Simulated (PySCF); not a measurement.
C2H9BO, singlet, geometry from GFN2-xTB; PBE0/6-31G, TDA in PySCF.

The PySCF input:
```python
from pyscf import gto, scf, dft, tdscf

mol = gto.M(
    atom='''
B    -0.389516    0.183008    0.319771
H    -1.311940    0.146074    1.061091
C     1.032120    0.539500    1.007670
H     1.247574   -0.074605    1.884703
H     1.036144    1.570952    1.350598
H     1.877206    0.439465    0.323605
C    -0.653922    0.912084   -1.094237
H    -0.868847    1.967442   -0.946677
H    -1.508625    0.490392   -1.620919
H     0.204099    0.861443   -1.767337
O    -0.207817   -1.476083   -0.129082
H     0.330903   -1.823775    0.590219
H     0.334417   -1.393265   -0.922080
''',
    basis='6-31g',
    charge=0,
    spin=0,
    verbose=4,
)

mf = dft.RKS(mol)
mf.xc = 'pbe0'
mf.kernel()
td = mf.TDA()
td.nstates = 5
td.kernel()
td.analyze()
```

The log (banner, timings and long lists left out):

```
PySCF version 2.14.0

[INPUT] verbose = 4
[INPUT] num. atoms = 13
[INPUT] num. electrons = 34
[INPUT] charge = 0
[INPUT] spin (= nelec alpha-beta = 2S) = 0
[INPUT] symmetry False subgroup None
[INPUT] Mole.unit = angstrom
[INPUT] Symbol           X                Y                Z      unit          X                Y                Z       unit  Magmom
[INPUT]  1 B     -0.389516000000   0.183008000000   0.319771000000 AA   -0.736078561136   0.345834998604   0.604279612578 Bohr   0.0
[INPUT]  2 H     -1.311940000000   0.146074000000   1.061091000000 AA   -2.479207291862   0.276039853920   2.005171383241 Bohr   0.0
[INPUT]  3 C      1.032120000000   0.539500000000   1.007670000000 AA    1.950424127686   1.019507244203   1.904220323940 Bohr   0.0
[INPUT]  4 H      1.247574000000  -0.074605000000   1.884703000000 AA    2.357573180128  -0.140983017523   3.561572496146 Bohr   0.0
[INPUT]  5 H      1.036144000000   1.570952000000   1.350598000000 AA    1.958028385611   2.968669034838   2.552260324385 Bohr   0.0
[INPUT]  6 H      1.877206000000   0.439465000000   0.323605000000 AA    3.547405219390   0.830468491332   0.611524822540 Bohr   0.0
[INPUT]  7 C     -0.653922000000   0.912084000000  -1.094237000000 AA   -1.235733486828   1.723588962598  -2.067808245366 Bohr   0.0
[INPUT]  8 H     -0.868847000000   1.967442000000  -0.946677000000 AA   -1.641882874150   3.717926545967  -1.788960258425 Bohr   0.0
[INPUT]  9 H     -1.508625000000   0.490392000000  -1.620919000000 AA   -2.850888074672   0.926706573678  -3.063092980104 Bohr   0.0
[INPUT] 10 H      0.204099000000   0.861443000000  -1.767337000000 AA    0.385691212298   1.627891341924  -3.339782899810 Bohr   0.0
[INPUT] 11 O     -0.207817000000  -1.476083000000  -0.129082000000 AA   -0.392717214029  -2.789392607126  -0.243929627611 Bohr   0.0
[INPUT] 12 H      0.330903000000  -1.823775000000   0.590219000000 AA    0.625316043797  -3.446435262829   1.115352263515 Bohr   0.0
[INPUT] 13 H      0.334417000000  -1.393265000000  -0.922080000000 AA    0.631956541399  -2.632889268942  -1.742478664939 Bohr   0.0

nuclear repulsion = 126.675285112873
number of shells = 38
number of NR pGTOs = 124
number of NR cGTOs = 54
basis = 6-31g
ecp = {}

******** <class 'pyscf.dft.rks.RKS'> ********
method = RKS
initial guess = minao
damping factor = 0
level_shift factor = 0
DIIS = <class 'pyscf.scf.diis.CDIIS'>
diis_start_cycle = 1
diis_space = 8
diis_damp = 0
SCF conv_tol = 1e-09
SCF conv_tol_grad = None
SCF max_cycles = 50
direct_scf = True
direct_scf_tol = 1e-13
XC library pyscf.dft.libxc version 7.1.2
    S. Lehtola, C. Steigemann, M. J. T. Oliveira, and M. A. L. Marques,  SoftwareX 7, 1–5 (2018)
XC functionals = pbe0
    C. Adamo and V. Barone,  J. Chem. Phys. 110, 6158 (1999)
    M. Ernzerhof and G. E. Scuseria,  J. Chem. Phys. 110, 5029 (1999)
radial grids:
    Treutler-Ahlrichs [JCP 102, 346 (1995); DOI:10.1063/1.469408] (M4) radial grids

becke partition: Becke, JCP 88, 2547 (1988); DOI:10.1063/1.454033
pruning grids: <function nwchem_prune>
grids dens level: 3
symmetrized grids: False
atomic radii adjust function: <function treutler_atomic_radii_adjust>
small_rho_cutoff = 0
Set gradient conv threshold to 3.16228e-05
Initial guess from minao.
tot grids = 144640
init E= -181.507765588457
  HOMO = -0.356729081089648  LUMO = -0.00308653982745777  gap/eV = 9.62310
cycle= 1 E= -181.331181418462  delta_E= 0.177  |g|= 0.61  |ddm|= 2.77
  HOMO = -0.184724945709765  LUMO = 0.0485953674292194  gap/eV = 6.34897
cycle= 2 E= -181.319133987318  delta_E= 0.012  |g|= 0.681  |ddm|= 1.21
  HOMO = -0.27011738432993  LUMO = 0.0168512380805692  gap/eV = 7.80881
cycle= 3 E= -181.424423476972  delta_E= -0.105  |g|= 0.0664  |ddm|= 0.612
  HOMO = -0.279051423381807  LUMO = 0.0249619217520525  gap/eV = 8.27262
cycle= 4 E= -181.42518248551  delta_E= -0.000759  |g|= 0.0275  |ddm|= 0.0725
  HOMO = -0.2775967541765  LUMO = 0.02640584333981  gap/eV = 8.27233
cycle= 5 E= -181.425355853315  delta_E= -0.000173  |g|= 0.00297  |ddm|= 0.0245
  HOMO = -0.277082259522882  LUMO = 0.0263052674359872  gap/eV = 8.25560
cycle= 6 E= -181.425358720754  delta_E= -2.87e-06  |g|= 0.000657  |ddm|= 0.0053
  HOMO = -0.277168643074889  LUMO = 0.0262179343386877  gap/eV = 8.25557
cycle= 7 E= -181.425358858372  delta_E= -1.38e-07  |g|= 0.000135  |ddm|= 0.00101
  HOMO = -0.277159166187554  LUMO = 0.0262279584193565  gap/eV = 8.25558
cycle= 8 E= -181.425358864942  delta_E= -6.57e-09  |g|= 1.2e-05  |ddm|= 0.000246
  HOMO = -0.277162289617911  LUMO = 0.0262274452357341  gap/eV = 8.25566
cycle= 9 E= -181.42535886499  delta_E= -4.71e-11  |g|= 5.57e-06  |ddm|= 2.43e-05
  HOMO = -0.27716168475522  LUMO = 0.0262278436034493  gap/eV = 8.25565
Extra cycle  E= -181.425358864988  delta_E= 1.82e-12  |g|= 6.18e-06  |ddm|= 1.01e-05
converged SCF energy = -181.425358864988

******** <class 'pyscf.tdscf.rks.TDA'> for <class 'pyscf.dft.rks.RKS'> ********
nstates = 5 singlet
deg_eia_thresh = 1.000e-03
wfnsym = None
conv_tol = 1e-05
eigh lindep = 1e-12
eigh level_shift = 0
eigh max_cycle = 100

Excitation energies (eV)
[6.9025107  7.05204197 9.01500433 9.03259777 9.20127866]

** Singlet excitation energies and oscillator strengths **
Excited State   1:      6.90251 eV    179.62 nm  f=0.0047
      16 -> 18       -0.11190
      17 -> 18        0.69550
Excited State   2:      7.05204 eV    175.81 nm  f=0.0012
      16 -> 18        0.69655
      17 -> 18        0.11205
Excited State   3:      9.01500 eV    137.53 nm  f=0.0391
      15 -> 18        0.38462
      17 -> 19       -0.57848
Excited State   4:      9.03260 eV    137.26 nm  f=0.0501
      15 -> 18        0.45814
      16 -> 19       -0.37788
      17 -> 19        0.35120
Excited State   5:      9.20128 eV    134.75 nm  f=0.0513
      14 -> 18        0.13649
      15 -> 18       -0.29582
      16 -> 19       -0.57134
      16 -> 20       -0.11469
      17 -> 19       -0.16768
      17 -> 20        0.11981

** Transition electric dipole moments (AU) **
state          X           Y           Z        Dip. S.      Osc.
  1         0.1222     -0.1042     -0.0419      0.0275      0.0047
  2         0.0285      0.0181     -0.0765      0.0070      0.0012
  3        -0.1639     -0.3711      0.1112      0.1770      0.0391
  4         0.0737     -0.4299     -0.1902      0.2264      0.0501
  5        -0.0726      0.4335      0.1851      0.2275      0.0513

** Transition velocity dipole moments (imaginary part, AU) **
state          X           Y           Z        Dip. S.      Osc.
  1         0.0379     -0.0093      0.0012      0.0015      0.0040
  2         0.0017      0.0049     -0.0198      0.0004      0.0011
  3        -0.0476     -0.1032      0.0252      0.0135      0.0273
  4         0.0056     -0.1080     -0.0487      0.0141      0.0282
  5        -0.0078      0.0920      0.0408      0.0102      0.0201

** Transition magnetic dipole moments (imaginary part, AU) **
state          X           Y           Z
  1         0.0121      0.1190     -0.5185
  2        -0.4240     -0.2557     -0.0490
  3         0.0908     -0.2262     -0.1772
  4        -0.1845      0.2058      0.2908
  5         0.0107     -0.0179     -0.1502
```
